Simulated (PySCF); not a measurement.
Intended: C4H5 (SMILES [CH]1C=CC1), doublet, at a GFN2-xTB geometry, TPSS/6-31G* (PySCF).

Input for PySCF:
```python
from pyscf import gto, scf, dft

mol = gto.Mole()
mol.atom = '''
    C    -0.003219   -0.723110    0.740981
    C    -0.149261    0.654863    0.761359
    C     0.148714   -0.777764   -0.635420
    C     0.003237    0.727278   -0.745253
    H    -0.006562   -1.474258    1.510693
    H    -0.307031    1.399519    1.514564
    H     0.306363   -1.549606   -1.360768
    H     0.883934    1.260121   -1.103892
    H    -0.873533    1.076620   -1.290601
'''
mol.basis = '6-31g*'
mol.charge = 0
mol.spin = 1
mol.verbose = 3
mol.build()

mf = dft.UKS(mol)
mf.xc = ',tpss'
mf.kernel()
```

Output, abridged:

```
converged SCF energy = -133.151431491948  <S^2> = 0.75021892  2S+1 = 2.0002189
```

Q: Why isn't this the intended calculation, and what should change?

A: A comma was put ahead of the name, which keeps the correlation part alone. The run ends without an error, but with the wrong result: -133.15143 Eh against -155.34965 Eh for the correct input (22.20 Eh). Signs: functional in use ,tpss in place of tpss; <S^2> 0.75 in place of 0.78. Mend: 'tpss'.
```diff
 mf = dft.UKS(mol)
-mf.xc = ',tpss'
+mf.xc = 'tpss'
 mf.kernel()
```
